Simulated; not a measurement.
Results of a calculation; reference values are marked as such.
Species: Ce2+. Configuration: [Xe] 4f2.

Level of theory: Dirac Kohn-Sham, PBE, spin-unpolarised, spherical densities, point nucleus; open shells fill j = l - 1/2 first (a radial shooting solver on a logarithmic mesh with Libxc functionals).

Energy parts (eV):
part                      energy
total                 -241218.44
kinetic                258811.29
electron-nucleus      -587209.33
Hartree                 92896.88
exchange-correlation    -5717.28

Orbitals (lengths in bohr, moments of r in powers of bohr; r(90%) holds 90 % of the orbital's charge):
| orbital | occ. | eigenvalue (eV) | r(90%) |
|---|---|---|---|
| 1s1/2 | 2 | -40242.57 | 0.0443 |
| 2s1/2 | 2 | -6445.507 | 0.163 |
| 2p1/2 | 2 | -6085.614 | 0.145 |
| 2p3/2 | 4 | -5638.957 | 0.153 |
| 3s1/2 | 2 | -1391.502 | 0.409 |
| 3p1/2 | 2 | -1239.168 | 0.403 |
| 3p3/2 | 4 | -1151.368 | 0.420 |
| 3d3/2 | 4 | -885.2300 | 0.393 |
| 3d5/2 | 6 | -866.3693 | 0.399 |
| 4s1/2 | 2 | -285.9943 | 0.918 |
| 4p1/2 | 2 | -229.5154 | 0.958 |
| 4p3/2 | 4 | -210.7963 | 0.998 |
| 4d3/2 | 4 | -118.2390 | 1.12 |
| 4d5/2 | 6 | -114.9840 | 1.13 |
| 4f5/2 | 2 | -13.0401 | 2.17 |
| 4f7/2 | 0 | -12.7516 | 2.21 |
| 5s1/2 | 2 | -49.9395 | 2.22 |
| 5p1/2 | 2 | -34.9824 | 2.53 |
| 5p3/2 | 4 | -32.4035 | 2.65 |

The highest occupied level is 4f5/2 at -13.040 eV. The density falls to 0.001 e/bohr^3 at r = 3.68 bohr. For comparison, the ionisation energy in NIST's Atomic Spectra Database is 20.197 eV (semi-empirical). In exact Kohn-Sham theory the highest level is minus the ionisation energy, but local and semilocal functionals leave it too shallow, through self-interaction and a potential that decays too fast; potentials with the right tail come closer. Summed over all electrons, <r^2> = 43.34 bohr^2, which gives a Langevin (diamagnetic) susceptibility term of -34.3 x 10^-6 cm^3/mol.

Beside tabulated values, note that spin-unpolarised runs miss the spin-polarisation part of the exchange energy of open shells.

The run behind this took 0.2 s on one thread (processor not recorded).
